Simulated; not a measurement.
Neutral thulium, configuration [Xe] 4f13 6s2 (the NIST ground configuration).

Calculated with a radial shooting solver on a logarithmic mesh with Libxc functionals: scalar-relativistic Kohn-Sham, PBE, spin-unpolarised, spherical densities, point nucleus.

Energy parts (eV):
total: -369189.65
kinetic: 401341.79
electron-nucleus: -907481.70
Hartree: 144709.18
exchange-correlation: -7758.92

Orbitals (lengths in bohr, moments of r in powers of bohr; <r^-3> diverges for s and p1/2; r(max) is where P^2 peaks; r(90%) holds 90 % of the orbital's charge):
| orbital | occ. | eigenvalue (eV) | <r^-3> | r(90%) | r(max) | <r^2> |
|---|---|---|---|---|---|---|
| 1s | 2 | -59291.87 | - | 0.0363 | 0.01261 | 0.0005483 |
| 2s | 2 | -10003.35 | - | 0.131 | 0.07188 | 0.008513 |
| 2p | 6 | -8831.449 | 15130 | 0.123 | 0.05854 | 0.006945 |
| 3s | 2 | -2248.202 | - | 0.324 | 0.2032 | 0.05579 |
| 3p | 6 | -1893.405 | 3281 | 0.329 | 0.2002 | 0.05625 |
| 3d | 10 | -1455.715 | 433.3 | 0.311 | 0.1633 | 0.04686 |
| 4s | 2 | -442.8675 | - | 0.715 | 0.4643 | 0.2798 |
| 4p | 6 | -326.3117 | 741.9 | 0.769 | 0.4856 | 0.3178 |
| 4d | 10 | -171.6107 | 82.35 | 0.860 | 0.5011 | 0.3795 |
| 4f | 13 | -3.0953 | 11.40 | 1.42 | 0.4959 | 0.9311 |
| 5s | 2 | -53.3789 | - | 1.78 | 1.091 | 1.707 |
| 5p | 6 | -26.9043 | 89.65 | 2.18 | 1.254 | 2.482 |
| 6s | 2 | -3.8757 | - | 5.93 | 3.328 | 18.04 |

The highest occupied level is 4f at -3.095 eV. The density falls to 0.001 e/bohr^3 at r = 5.07 bohr. Summed over all electrons, <r^2> = 73.72 bohr^2, which gives a Langevin (diamagnetic) susceptibility term of -58.4 x 10^-6 cm^3/mol.

The calculation behind this took 0.4 s on one thread (processor not recorded).
